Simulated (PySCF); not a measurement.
NQR parameters of `[F][Ag]1([F])<-[NH2]CC[NH2]->1`, C₂H₈AgF₂N₂

Geometry:
```tsv
atom	x (Å)	y (Å)	z (Å)
Ag1	-1.278	-1.313	-0.004
N2	0.974	-1.051	0.067
C3	1.291	0.323	-0.300
C4	0.287	1.288	0.323
N5	-1.070	0.939	-0.077
H6	1.280	-1.289	1.010
H7	1.366	-1.750	-0.560
H8	2.314	0.624	-0.015
H9	1.233	0.400	-1.398
H10	0.345	1.212	1.421
H11	0.565	2.325	0.060
H12	-1.294	1.243	-1.023
H13	-1.795	1.303	0.538
F14	-3.252	-1.044	0.002
F15	-0.998	-3.283	-0.001
```

Spin multiplicity 2.

Level of theory for the field gradients with picture change: PBE0/pcH-1 (dyall-v2z on Ag), spin–orbit X2C-1e with SNSO screening, gas phase, Gaussian nuclear model, PBE0-D3(BJ)/def2-SVP geometry (PySCF 2.14.0).

Quadrupole moments (barn): 14N 0.02044.

(1) Give Vzz, the asymmetry η and eQq/h.

(2) What do the heavy atoms' gradients become without picture change?

Results:

(1) 
```
nucleus  atoms  Vzz (au)     η  eQq/h (MHz)
    14N  N2/N5    -0.805  0.24        -3.87
```

(2) 
```tsv
atoms	with picture change	without
Ag1	0.590	0.915
```

Vzz in au. Without picture change the untransformed operator acts on decoupled orbitals, whose amplitude near the nucleus is too large.

Time and hardware: the PySCF run behind this (15 atoms in its input) needed 11 min of wall time on one thread of Intel Xeon Platinum 8488C, with a peak memory of 1.8 GiB. The host was shared, so the time is rough.
